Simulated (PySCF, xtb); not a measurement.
C₃H₄N₂, SMILES [nH]1ccnc1 (connectivity only; charge and spin as stated), charge +1, multiplicity 2.

Harmonic wavenumbers (cm⁻¹) from GFN2-xTB run with xtb at its own minimum, in rising order: 491, 529, 700, 742, 786, 807, 825, 869, 998, 1030, 1055, 1122, 1220, 1282, 1331, 1378, 1428, 3119, 3123, 3135, 3362.

**Question.** What does PBE0-D3(BJ)/def2-SVP in PySCF 2.14.0 give at its own minimum? (Estimate from the structure and the level; the computed values follow.)

**Answer.** 497, 545, 720, 800, 851, 888, 926, 931, 993, 1065, 1132, 1246, 1285, 1292, 1459, 1480, 1571, 3259, 3266, 3275, 3592. Paired by order, the mean absolute difference is 83 cm⁻¹ and the zero-point energies are 41.9 and 44.4 kcal/mol.
